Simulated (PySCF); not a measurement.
Order these species by their calculated properties.

All species are isolated and taken at one optimised geometry, non-relativistic unless stated; the electronic structure was computed with PySCF and density fitting.

Dipoles, sizes and rotational constants follow the conformer. The torsions of the flexible species, by atom-mapped SMILES:
- `[SH:1][c:2]1[cH:3][cH:4][cH:5][s:6]1`: H–S1–C2–C3 -179°
- `[CH:1]#[C:2]/[CH:3]=[C:4](\[C:5]#[CH:6])[SiH2:7][F:8]`: C3–C4–Si7–F8 0°
- `[O:1]=[CH:2][O:3][C@@H:4]1[O:5][C@@H:6]1[O:7][CH:8]([F:9])[F:10]`: O1–C2–O3–C4 -1°, C2–O3–C4–O5 -142°, O5–C6–O7–C8 -25°, C6–O7–C8–F9 -104°
- `[CH:1]#[C:2]/[CH:3]=[C:4](/[F:5])[SiH2:6][C:7]#[CH:8]`: C3–C4–Si6–C7 -72°
- `[CH3:1][C:2](=[O:3])[O:4][CH2:5][C:6]([F:7])([F:8])[F:9]`: C1–C2–O4–C5 176°, C2–O4–C5–C6 -106°, O4–C5–C6–F7 -66°
- `[CH:1]#[C:2][CH2:3][N:4]([CH3:5])[C:6]([CH3:7])=[S:8]`: C2–C3–N4–C5 59°, C3–N4–C6–C7 179°
- `[CH3:1][N:2]([CH3:3])[c:4]1[cH:5][cH:6][cH:7][s:8]1`: C1–N2–C4–C5 -18°

Question: Rank by electronic spatial extent ⟨r²⟩ about the centre of nuclear charge, highest first (wB97X-D/def2-SVPD at GFN2-xTB geometries).
A. `C#C/C=C(/F)[SiH2]C#C`
B. `C#C/C=C(\C#C)[SiH2]F`
C. `O=CO[C@@H]1O[C@@H]1OC(F)F`
D. `SC1=CC=CS1`
E. `C=C1C=CCO[SiH2]1`
F. `C#CC1=C[SiH2]C=C1F`

Answer: C (1508 bohr²), B (1350 bohr²), A (1234 bohr²), F (1141 bohr²), E (869 bohr²), D (812 bohr²).

Question: Give the two extremes of that set in Å².

Answer: `Sc1cccs1`: 227 Å²; `O=CO[C@@H]1O[C@@H]1OC(F)F`: 422 Å².

Question: Rank by smallest rotational constant, highest first (GFN2-xTB).
A. `CC(=O)OCC(F)(F)F`
B. `C#C/C=C(\C#C)[SiH2]F`
C. `Sc1cccs1`
D. `C#C[Si@@H]1C=CC=C1F`

Answer: C (1.391 GHz), D (1.057 GHz), A (0.890 GHz), B (0.787 GHz).

Question: By how much do the two ends of that ranking differ?

Answer: By 0.604 GHz, between `Sc1cccs1` and `C#C/C=C(\C#C)[SiH2]F`.

Question: Rank by static isotropic polarisability, lowest first (wB97X-D/def2-SVPD at GFN2-xTB geometries).
A. `C#CCN(C)C(C)=S`
B. `C1=C(F)[Si@H](C#C)C=C1`
C. `CN(C)c1cccs1`
D. `c1ccsc1S`
E. `CC(=O)OCC(F)(F)F`
F. `O=CO[C@@H]1O[C@@H]1OC(F)F`
G. `C#CC1=C[SiH2]C=C1F`

Answer: E (58.1 au), F (62.2 au), D (83.2 au), B (89.3 au), G (94.5 au), C (97.4 au), A (102.1 au).

Question: Rank by lowest singlet excitation, lowest first (TDDFT wB97X-D/def2-SVPD at GFN2-xTB geometries).
A. `C#C[Si@H]1C(F)=CC=C1`
B. `CC(=O)OCC(F)(F)F`
C. `C#CCN(C)C(C)=S`
D. `C#C/C=C(/F)[SiH2]C#C`
E. `C=C1C=CCO[SiH2]1`

Answer: C (3.51 eV), A (4.14 eV), D (5.35 eV), E (5.66 eV), B (6.06 eV).

Question: Give the two extremes of that set as wavelengths.

Answer: `C#CCN(C)C(C)=S`: 354 nm; `CC(=O)OCC(F)(F)F`: 204 nm.

Question: Rank by HOMO energy, highest first (wB97X-D/def2-SVPD at GFN2-xTB geometries).
A. `Sc1cccs1`
B. `CC(=O)OCC(F)(F)F`
C. `C#C[SiH2]/C(F)=C\C#C`
D. `C#CC1=C(F)[SiH2]C=C1`
E. `C#CC1=C[SiH2]C=C1F`

Answer: A (-7.97 eV), D (-8.37 eV), E (-8.65 eV), C (-8.95 eV), B (-10.62 eV).

Question: Rank by dipole moment, lowest first (wB97X-D/def2-SVPD at GFN2-xTB geometries).
A. `CN(C)c1cccs1`
B. `Sc1cccs1`
C. `C#CCN(C)C(C)=S`
D. `O=CO[C@@H]1O[C@@H]1OC(F)F`
E. `C#C[Si@@H]1C=CC=C1F`
F. `CC(=O)OCC(F)(F)F`

Answer: B (0.88 D), D (1.24 D), E (1.57 D), A (1.85 D), F (2.55 D), C (4.86 D).

Timing: 11 timed runs behind this (TDDFT wB97X-D/def2-SVPD; inputs of 10 to 17 atoms) took 26 to 93 s of wall time each (median 41 s), on one thread of various Arm Neoverse and Intel Xeon processors (where recorded). Some hosts were shared with other jobs, which can slow a run.
